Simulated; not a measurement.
Results of a calculation; reference values are marked as such.
Ionisation ladder of protactinium, from Pa44+ to Pa65+. Each ion is in the ground configuration listed by NIST, and IE = E(next ion) - E(this ion). Code: a radial shooting solver on a logarithmic mesh with Libxc functionals. Model: Dirac Kohn-Sham, BLYP, spin-unpolarised, spherical densities, finite nucleus; open shells fill j = l - 1/2 first; Fermi nuclear charge, rms radius 5.6995 fm.

species      configuration  E (hartree)  IE, Delta-SCF (eV)  -e(HOMO) (eV)   HOMO  <r> HOMO (bohr)  IE, NIST (eV)       kind  error (eV)
Pa44+        [Kr] 4d10 4f1  -26069.6171              2128.5         2090.6  4f5/2            0.301           2130     theory        -1.5
Pa45+            [Kr] 4d10  -25991.3954              2484.2         2449.3  4d5/2            0.327           2483     theory        +1.2
Pa46+             [Kr] 4d9  -25900.1042              2554.3         2519.1  4d5/2            0.325           2550     theory        +4.3
Pa47+             [Kr] 4d8  -25806.2344              2625.1         2589.6  4d5/2            0.323           2620     theory        +5.1
Pa48+             [Kr] 4d7  -25709.7647              2696.4         2660.6  4d5/2            0.321           2696     theory        +0.4
Pa49+             [Kr] 4d6  -25610.6744              2768.3         2732.2  4d5/2            0.319           2766     theory        +2.3
Pa50+             [Kr] 4d5  -25508.9427              2840.7         2804.4  4d5/2            0.317           2837     theory        +3.7
Pa51+             [Kr] 4d4  -25404.5493              2971.4         2934.1  4d3/2            0.308           2968     theory        +3.4
Pa52+             [Kr] 4d3  -25295.3507              3046.6         3008.9  4d3/2            0.307           3040     theory        +6.6
Pa53+             [Kr] 4d2  -25183.3916              3122.2         3084.3  4d3/2            0.305           3119     theory        +3.2
Pa54+             [Kr] 4d1  -25068.6519              3198.4         3160.2  4d3/2            0.303           3193     theory        +5.4
Pa55+                 [Kr]  -24951.1125              3493.7         3457.1  4p3/2            0.315           3488     theory        +5.7
Pa56+    [Ar] 3d10 4s2 4p5  -24822.7223              3567.1         3530.3  4p3/2            0.314           3558     theory        +9.1
Pa57+    [Ar] 3d10 4s2 4p4  -24691.6341              3640.7         3603.9  4p3/2            0.313           3637     theory        +3.7
Pa58+    [Ar] 3d10 4s2 4p3  -24557.8403              3714.5         3677.6  4p3/2            0.311           3709     theory        +5.5
Pa59+    [Ar] 3d10 4s2 4p2  -24421.3354              4093.5         4053.3  4p1/2            0.286           4077     theory       +16.5
Pa60+    [Ar] 3d10 4s2 4p1  -24270.9007              4173.9         4133.7  4p1/2            0.285           4161     theory       +12.9
Pa61+        [Ar] 3d10 4s2  -24117.5110              4393.0         4353.8  4s1/2            0.289           4370     theory       +23.0
Pa62+        [Ar] 3d10 4s1  -23956.0729              4471.2         4432.0  4s1/2            0.288           4454  semi-emp.       +17.2
Pa63+            [Ar] 3d10  -23791.7608              7184.0         7100.2  3d5/2            0.137           7181     theory        +3.0
Pa64+             [Ar] 3d9  -23527.7524              7352.7         7268.1  3d5/2            0.137           7341     theory       +11.7
Pa65+             [Ar] 3d8  -23257.5451              7522.8         7437.5  3d5/2            0.136           7510     theory       +12.8

Reference values: NIST Atomic Spectra Database (exp. = measured, semi-emp. = semi-empirical, theory = theoretical value adopted there). The ionisation energy per charge of the ion left behind rises most, in proportion, at Pa63+ ([Ar] 3d10), from 70.971 to 112.25 eV. Spin polarisation and multiplet splitting are left out, so open shells lie too high by an amount that depends on their filling.

Beside tabulated values, note that spin-unpolarised runs miss the spin-polarisation part of the exchange energy of open shells.

Cost: 23 timed runs behind this took 0.07 to 0.12 s of wall time each (median 0.1 s), on one thread (processor not recorded).
